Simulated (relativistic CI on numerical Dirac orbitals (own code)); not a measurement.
# Line list: Electric-dipole lines, At I

Method of calculation: Dirac-Coulomb-Breit CI, orbitals from a KLI potential per configuration, a model potential for QED, valence Slater integrals scaled by 0.85, P86 correlation energy added to each configuration (own radial code, finite nucleus).

Configurations in the expansion (outside the closed core [Xe] 4f14 5d10): 6s2 6p5, 6s2 6p4 6d, 6s2 6p4 7s, 6s2 6p4 8s, 6s2 6p4 7p, 6s 6p6, 6s2 6p4 8p, 6s2 6p4 7d, 6s2 6p4 5f, 6s2 6p4 8d, 6s2 6p4 6f, 6s2 6p4 5g, 6s2 6p4 7f, 6s2 6p4 8f, 6s2 6p3 6d2, 6s2 6p2 6d3, 6s2 6p2 6d2 7s, 6s2 6p2 6d2 8s, 6s2 6p2 6d2 7p, 6s2 6p2 6d2 8p. Double excitations out of closed p, d and f shells are left out; levels of such configurations are missing from the list, as are those of other unlisted configurations, and high levels can miss mixing partners. These lack a partner that the ground configuration has and come out too high: 6s2 6p4 7d, 6s2 6p4 5f, 6s2 6p4 8d, 6s2 6p4 6f, 6s2 6p4 5g.

| λ vac (nm) | Lower | Upper | A (s⁻¹) | E lower (cm⁻¹) | E upper (cm⁻¹) |
| --- | --- | --- | --- | --- | --- |
| 136.09 | 6s2 6p5 2P°_3/2 [1] | 6s2 6p4 8d 2D_5/2 [86] | 9.72e+08 | 0.0 | 73480.0 |
| 137.11 | 6s2 6p5 2P°_3/2 [1] | 6s2 6p4 8d 2P_3/2 [82] | 9.21e+08 | 0.0 | 72934.9 |
| 137.34 | 6s2 6p5 2P°_3/2 [1] | 6s2 6p4 5g 4F_3/2 [80] | 2.16e+07 | 0.0 | 72811.5 |
| 138.59 | 6s2 6p5 2P°_3/2 [1] | 6s2 6p4 8d 4P_1/2 [71] | 5.97e+07 | 0.0 | 72156.9 |
| 138.91 | 6s2 6p5 2P°_3/2 [1] | 6s2 6p4 7s 2P_1/2 [70] | 3.14e+08 | 0.0 | 71989.7 |
| 140.52 | 6s2 6p5 2P°_3/2 [1] | 6s2 6p4 8d 2P_1/2 [55] | 7.86e+07 | 0.0 | 71166.0 |
| 142.99 | 6s2 6p5 2P°_3/2 [1] | 6s2 6p4 6d 2D_3/2 [52] | 1.18e+08 | 0.0 | 69933.1 |
| 143.09 | 6s2 6p5 2P°_3/2 [1] | 6s2 6p4 6d 2D_5/2 [51] | 2.79e+08 | 0.0 | 69884.7 |
| 143.58 | 6s2 6p5 2P°_3/2 [1] | 6s2 6p4 7s 4P_3/2 [50] | 3.71e+07 | 0.0 | 69645.9 |
| 145.53 | 6s2 6p5 2P°_3/2 [1] | 6s2 6p4 7d 4P_3/2 [48] | 4.04e+08 | 0.0 | 68716.2 |
| 148.01 | 6s2 6p5 2P°_3/2 [1] | 6s2 6p4 7d 4D_5/2 [32] | 2.88e+07 | 0.0 | 67562.1 |
| 158.83 | 6s2 6p5 2P°_3/2 [1] | 6s2 6p4 8s 2P_3/2 [22] | 3.50e+08 | 0.0 | 62959.2 |
| 160.73 | 6s2 6p5 2P°_3/2 [1] | 6s2 6p4 8s 4P_5/2 [21] | 1.77e+08 | 0.0 | 62216.9 |
| 162.64 | 6s2 6p5 2P°_3/2 [1] | 6s2 6p4 6d 2D_5/2 [20] | 2.25e+08 | 0.0 | 61486.9 |
| 163.58 | 6s2 6p5 2P°_3/2 [1] | 6s2 6p4 6d 4P_1/2 [19] | 7.33e+07 | 0.0 | 61133.7 |
| 164.27 | 6s2 6p5 2P°_3/2 [1] | 6s2 6p4 6d 2P_3/2 [18] | 2.03e+08 | 0.0 | 60876.4 |
| 168.70 | 6s2 6p5 2P°_3/2 [1] | 6s2 6p4 6d 4D_5/2 [13] | 1.89e+07 | 0.0 | 59276.8 |
| 184.07 | 6s2 6p5 2P°_3/2 [1] | 6s2 6p4 7s 2S_1/2 [5] | 3.84e+08 | 0.0 | 54328.3 |
| 208.60 | 6s2 6p5 2P°_1/2 [2] | 6s2 6p4 7s 2P_1/2 [70] | 1.35e+08 | 24051.3 | 71989.7 |
| 212.57 | 6s2 6p5 2P°_3/2 [1] | 6s2 6p4 7s 2P_3/2 [4] | 3.58e+08 | 0.0 | 47042.2 |
| 214.69 | 6s2 6p5 2P°_1/2 [2] | 6s2 6p4 8d 4P_1/2 [53] | 6.64e+07 | 24051.3 | 70630.6 |
| 219.32 | 6s2 6p5 2P°_1/2 [2] | 6s2 6p4 7s 4P_3/2 [50] | 8.09e+06 | 24051.3 | 69645.9 |
| 222.32 | 6s2 6p5 2P°_3/2 [1] | 6s2 6p4 7s 4P_5/2 [3] | 3.84e+07 | 0.0 | 44981.0 |
| 465.24 | 6s2 6p4 7s 4P_5/2 [3] | 6s2 6p4 8p 2P°_3/2 [30] | 1.63e+06 | 44981.0 | 66475.5 |
| 473.37 | 6s2 6p4 7s 4P_5/2 [3] | 6s2 6p4 7p 2P°_3/2 [29] | 1.66e+06 | 44981.0 | 66106.0 |
| 479.69 | 6s2 6p4 7s 4P_5/2 [3] | 6s2 6p4 8p 4D°_7/2 [27] | 1.03e+07 | 44981.0 | 65828.0 |
| 482.22 | 6s2 6p4 7s 2S_1/2 [5] | 6s2 6p4 8p 2P°_3/2 [105] | 7.48e+06 | 54328.3 | 75065.9 |
| 527.07 | 6s2 6p4 7s 2P_3/2 [4] | 6s2 6p4 8p 2P°_1/2 [28] | 3.99e+06 | 47042.2 | 66015.0 |
| 621.76 | 6s2 6p4 7p 4P°_3/2 [6] | 6s2 6p4 8d 4D_3/2 [58] | 2.19e+06 | 55250.2 | 71333.4 |
| 626.02 | 6s2 6p4 7p 4P°_3/2 [6] | 6s2 6p4 8d 4D_5/2 [56] | 1.32e+06 | 55250.2 | 71224.0 |
| 650.18 | 6s2 6p4 7p 4P°_3/2 [6] | 6s2 6p4 8d 4P_1/2 [53] | 2.54e+06 | 55250.2 | 70630.6 |
| 774.09 | 6s2 6p4 7s 4P_5/2 [3] | 6s2 6p4 7p 2P°_3/2 [11] | 6.70e+06 | 44981.0 | 57899.4 |
| 803.04 | 6s2 6p4 7p 4P°_3/2 [6] | 6s2 6p4 7d 2P_1/2 [34] | 2.93e+06 | 55250.2 | 67702.9 |
| 812.22 | 6s2 6p4 7p 4P°_3/2 [6] | 6s2 6p4 7d 4D_5/2 [32] | 1.65e+06 | 55250.2 | 67562.1 |
| 819.65 | 6s2 6p4 7p 4P°_3/2 [6] | 6s2 6p4 7d 4D_3/2 [31] | 4.22e+06 | 55250.2 | 67450.5 |
| 821.10 | 6s2 6p4 6d 4F_9/2 [16] | 6s2 6p4 6f 4G°_11/2 [64] | 1.44e+07 | 59612.2 | 71790.9 |
| 849.07 | 6s2 6p4 7s 2S_1/2 [5] | 6s2 6p4 7p 2P°_3/2 [29] | 3.26e+07 | 54328.3 | 66106.0 |
| 855.68 | 6s2 6p4 7s 2S_1/2 [5] | 6s2 6p4 8p 2P°_1/2 [28] | 4.08e+06 | 54328.3 | 66015.0 |
| 868.23 | 6s2 6p4 7s 4P_5/2 [3] | 6s2 6p4 7p 4D°_7/2 [9] | 3.96e+07 | 44981.0 | 56498.7 |
| 874.06 | 6s2 6p4 7s 4P_5/2 [3] | 6s2 6p4 7p 2D°_5/2 [8] | 1.30e+07 | 44981.0 | 56421.9 |
| 912.79 | 6s2 6p4 7s 2S_1/2 [5] | 6s2 6p4 8p 4P°_3/2 [24] | 5.65e+06 | 54328.3 | 65283.7 |
| 921.05 | 6s2 6p4 7s 2P_3/2 [4] | 6s2 6p4 7p 2P°_3/2 [11] | 2.48e+07 | 47042.2 | 57899.4 |
| 955.56 | 6s2 6p4 7s 4P_5/2 [3] | 6s2 6p4 7p 4D°_5/2 [7] | 2.37e+07 | 44981.0 | 55446.1 |
| 973.79 | 6s2 6p4 7s 4P_5/2 [3] | 6s2 6p4 7p 4P°_3/2 [6] | 2.55e+07 | 44981.0 | 55250.2 |
| 980.48 | 6s2 6p4 7s 2S_1/2 [5] | 6s2 6p4 7p 2P°_1/2 [23] | 2.49e+07 | 54328.3 | 64527.4 |

Terms are leading LS components. Brackets give the number of a level in order of energy, since labels repeat. The list gives strong lines, with weight on those to low levels, without lines whose two gauges differ by over a factor of 2.5, among the lowest 105 of 2327 levels, so that lines to higher ones, which can be the strongest, are missing, and without lines across small gaps between configurations, and without 17 lines that miss the measured interval by over 3.5 %, start from a term whose rates miss tabulated ones by over 60 %, have gauges far apart or, lacking measured levels, span too small a gap for the errors found; lines with a level outside our table were not tested and can miss by more. Levels whose partners in the same complex of configurations lie outside the list can be far off, and so can their lines. Rates are taken at the computed energies, electric ones in the length gauge.

For a near-neutral ion this model can misplace configurations by up to about 10,000 cm⁻¹ (more where the count of f electrons changes) and terms by 10 to 25 % of their spread. Rates follow the energies as ν³ (E1, M1) or ν⁵ (E2), so they and the lifetimes can be off by large factors. The fine structure of a lone outer electron comes out too small, for d and f at times inverted, and misplaced configurations move strength between like terms.

LS names give the leading component of a level, which can be under half, so a name can repeat, a term be missing and a line seem to break the LS rules.

Run time: the calculation behind this took 3.8 s of wall time on one thread of Arm Neoverse V2. The host was shared with other jobs.
